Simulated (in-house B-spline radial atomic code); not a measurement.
**Ionising Fl with different functionals**

Computed with an all-electron radial atomic-structure program (B-spline basis): scalar-relativistic (spin-free X2C) Hamiltonian, Fermi nucleus of rms radius 6.10357 fm, spin-polarised at highest spin, spherical fractional occupations for the functionals, and exact exchange of hybrids averaged over the configuration. The ionisation energy is the difference of two self-consistent energies, [Rn] 5f14 6d10 7s2 7p2 → [Rn] 5f14 6d10 7s2 7p1, without Breit or QED terms; ε is the level of the shell that loses the electron (its least bound occupied spin orbital). There is no spin-orbit coupling in this Hamiltonian.

```csv
method,rung,ΔSCF (eV),-ε(7p) (eV)
PBE0,global hybrid,6.63,4.50
B3LYP,global hybrid,6.64,4.30
TPSSh,global hybrid,6.53,3.97
BHandHLYP,global hybrid,?,?
r2SCAN0,global hybrid,6.78,4.72
B97-1,global hybrid,6.35,4.11
HSE06,range-separated hybrid,6.65,4.13
wB97X,range-separated hybrid,6.29,6.14
CAM-B3LYP,range-separated hybrid,6.62,5.53
LC-wPBE,range-separated hybrid,?,?
```

(1) What does BHandHLYP give?

(2) What does LC-wPBE give?

(3) Among the functionals, which spreads more, the ΔSCF values or the orbital energies?

Results:

(1) ΔSCF 6.50 eV, and -ε(7p) = 5.11 eV.

(2) ΔSCF 6.63 eV, and -ε(7p) = 6.69 eV.

(3) The orbital energies: ΔSCF values span about 0.50 eV and the orbital energies 2.73 eV; here energy differences depend much less on the functional than eigenvalues do.

Cost: 10 timed runs behind this took 1.5 to 13 s of wall time each (median 2 s), on one thread (processor not recorded).
